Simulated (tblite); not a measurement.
Species: C5H7OSi (doublet state).
Bonds: Si1–O2, O2–C3, C3–C4 (double), C4–C5, C5–C6, C6–C7 (double), C3–C7. Hydrogens: H8, H9, H10 on Si1; H11, H12 on C5; H13 on C6; H14 on C7.
Bond orders are those of one Lewis drawing.

Computed with GFN2-xTB (tblite), gas phase: L-BFGS steps from a force-field or distance-geometry start until the largest atomic force falls under 0.01 eV/Å.

At the end of the run (lengths in Å): C3=C4 1.331, O2–C3 1.337, Si1–H8 1.455, Si1–H10 1.463, C3–C7 1.472, Si1–H9 1.463, C4–C5 1.481, Si1–O2–C3 130.1°, O2–C3–C4 132.1°, C3–C4–C5 112.7°, C4–C5–C6 101.2°, Si1–O2–C3–C4 -3°, O2–C3–C4–C5 179°, C3–C4–C5–C6 0°, H14–C7–C3–O2 0°, H8–Si1–O2–C3 -176°.

Task: These geometries were met on the way; a selection of coordinates is given. Order them by energy above the end point, lowest first.
A. C3=C4 1.290, O2–C3 1.375, Si1–H8 1.490, Si1–H10 1.487, C3–C7 1.450, Si1–H9 1.485, C4–C5 1.460, Si1–O2–C3 118.8°, O2–C3–C4 120.9°, C3–C4–C5 118.7°, C4–C5–C6 96.3°, Si1–O2–C3–C4 -86°, O2–C3–C4–C5 -135°, C3–C4–C5–C6 0°, H14–C7–C3–O2 -40°, H8–Si1–O2–C3 -176°
B. C3=C4 1.358, O2–C3 1.352, Si1–H8 1.454, Si1–H10 1.470, C3–C7 1.470, Si1–H9 1.470, C4–C5 1.478, Si1–O2–C3 124.8°, O2–C3–C4 124.1°, C3–C4–C5 112.6°, C4–C5–C6 100.7°, Si1–O2–C3–C4 -73°, O2–C3–C4–C5 -144°, C3–C4–C5–C6 -3°, H14–C7–C3–O2 -29°, H8–Si1–O2–C3 179°
C. C3=C4 1.334, O2–C3 1.355, Si1–H8 1.429, Si1–H10 1.445, C3–C7 1.486, Si1–H9 1.448, C4–C5 1.495, Si1–O2–C3 129.6°, O2–C3–C4 128.8°, C3–C4–C5 109.9°, C4–C5–C6 102.2°, Si1–O2–C3–C4 -55°, O2–C3–C4–C5 -155°, C3–C4–C5–C6 -7°, H14–C7–C3–O2 -16°, H8–Si1–O2–C3 170°
D. C3=C4 1.334, O2–C3 1.343, Si1–H8 1.457, Si1–H10 1.470, C3–C7 1.471, Si1–H9 1.470, C4–C5 1.491, Si1–O2–C3 132.5°, O2–C3–C4 132.5°, C3–C4–C5 112.1°, C4–C5–C6 101.1°, Si1–O2–C3–C4 -36°, O2–C3–C4–C5 -169°, C3–C4–C5–C6 -8°, H14–C7–C3–O2 -16°, H8–Si1–O2–C3 158°
E. C3=C4 1.334, O2–C3 1.330, Si1–H8 1.464, Si1–H10 1.455, C3–C7 1.470, Si1–H9 1.457, C4–C5 1.476, Si1–O2–C3 132.7°, O2–C3–C4 132.6°, C3–C4–C5 111.5°, C4–C5–C6 101.6°, Si1–O2–C3–C4 -37°, O2–C3–C4–C5 -166°, C3–C4–C5–C6 -11°, H14–C7–C3–O2 -9°, H8–Si1–O2–C3 161°

Result: D (0.115 eV), E (0.191 eV), C (0.325 eV), B (0.540 eV), A (1.054 eV).

| step | E above end (eV) | rms distance from the end, all atoms (Å) | largest force (eV/Å) | rms shift of all bonds from the end (Å) |
| --- | --- | --- | --- | --- |
| 10 | 0.115 | 0.582 | 0.423 | 0.005 |
| 6 | 0.191 | 0.588 | 0.649 | 0.006 |
| 3 | 0.325 | 0.590 | 0.950 | 0.013 |
| 2 | 0.540 | 0.596 | 2.295 | 0.012 |
| 0 | 1.054 | 0.604 | 4.017 | 0.023 |

Rows stand in the order of the answer.

The GFN2-xTB geometry optimisation behind this (14 atoms in its input) needed 0.9 s of wall time on one thread of Arm Neoverse N1, with a peak memory of 0.18 GiB. The host was shared with other jobs, which can slow a run.
